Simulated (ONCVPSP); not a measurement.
**What one change does to a pseudopotential (fermium, ONCV)**

* Element: fermium (Fm)
* Generator: ONCVPSP 4.0.1
* Type: optimised norm-conserving Vanderbilt (ONCV)
* Functional: PBEsol
* Relativity: scalar-relativistic
* Frozen core: [Xe] 4f14 5d10
* Valence charge: 22
* Reference configuration: 5f11 6s2 6p6 6d1 7s2
* Partial waves: 6s+7s: rc 2.35 bohr, ncon 4, nbas 8, qcut 6.8 1/bohr, 2 projectors; 6p: rc 1.95 bohr, ncon 4, nbas 7, qcut 6 1/bohr, 2 projectors, debl 2.8 Ha; 6d: rc 3.35 bohr, ncon 4, nbas 8, qcut 4.2 1/bohr, 3 projectors, debl 3.5 Ha; 5f: rc 1.05 bohr, ncon 4, nbas 7, qcut 11.2 1/bohr, local
* Local potential: the f channel
* Core correction: Teter function, parameters optimised by the program

All-electron outer shells of the reference configuration (PBEsol, scalar-relativistic, ld1.x):

```csv
shell,level (eV),outermost node (bohr),outermost maximum (bohr)
5d,-142.13,0.37,0.68
6s,-64.39,0.66,1.13
6p,-28.23,0.76,1.38
5f,-9.73,0.37,0.82
7s,-4.90,1.48,3.03
6d,-1.62,0.90,2.16
```

Change: p: qcut 5.3.

Cutoffs: the cutoffs (Ha) at which the residual kinetic energy of the hardest occupied pseudo-wave falls to 1 and 0.1 mHa per electron; they do not see the model core or the augmentation charge, which bear on the density cutoff. Errors are all-electron minus pseudo energies relative to the spin-unpolarised reference configuration.

**Question.** How do hardness, ghosts and transferability respond?

**Answer.** The potential gets neither clearly harder nor softer (155 Ha and 187 Ha → 155 Ha and 187 Ha); both files keep a bound ghost (p, s); the errors of the 3 common tests hardly move.

| quantity | base | changed |
| --- | --- | --- |
| cutoff, loose | 155 Ha | 155 Ha |
| cutoff, tight | 187 Ha | 187 Ha |
| loose cutoff by channel | s 12 Ha, p 14 Ha, d 5.8 Ha, f 155 Ha | s 12 Ha, p 12 Ha, d 5.8 Ha, f 155 Ha |
| bound ghosts | s, p | s, p |
| GHOST(+) flags under 300 eV | d at 137.4 eV | d at 137.4 eV |
| tests with a reliable result | 3 of 4 | 3 of 4 |
| error for 5f12 6s2 6p6 6d0 7s2, meV [ΔE -6.37 eV] | -101 | -96 |
| error for 5f12 6s2 6p6 6d0 7s1, meV [ΔE 0.39 eV] | -101 | -95 |
| error for 5f12 6s2 6p6 6d0 7s0, meV [ΔE 12.93 eV] | -97 | -93 |
| s: phases at 2.39 bohr within 0.05 rad from the reference energy up to (Ha; the scan ends near 5) | 3.7 | 3.7 |
| p: phases at 1.98 bohr within 0.05 rad from the reference energy up to (Ha; the scan ends near 5) | to the end of the scan | to the end of the scan |
| d: phases at 3.40 bohr within 0.05 rad from the reference energy up to (Ha; the scan ends near 5) | 0.8 | 0.8 |
| f: phases at 1.07 bohr within 0.05 rad from the reference energy up to (Ha; the scan ends near 5) | to the end of the scan | to the end of the scan |
| rms error of d²Exc/dni dnj with the model core, mHa | 0.98 | 0.98 |

 A true bound ghost makes a file unfit for plane-wave use even where its test errors are small: the radial tests pick states by their node count and pass the ghost by.

Cost: of two timed runs behind this, the shorter needed 11 s of wall time and the longer 13 s, on one thread (processor not recorded).
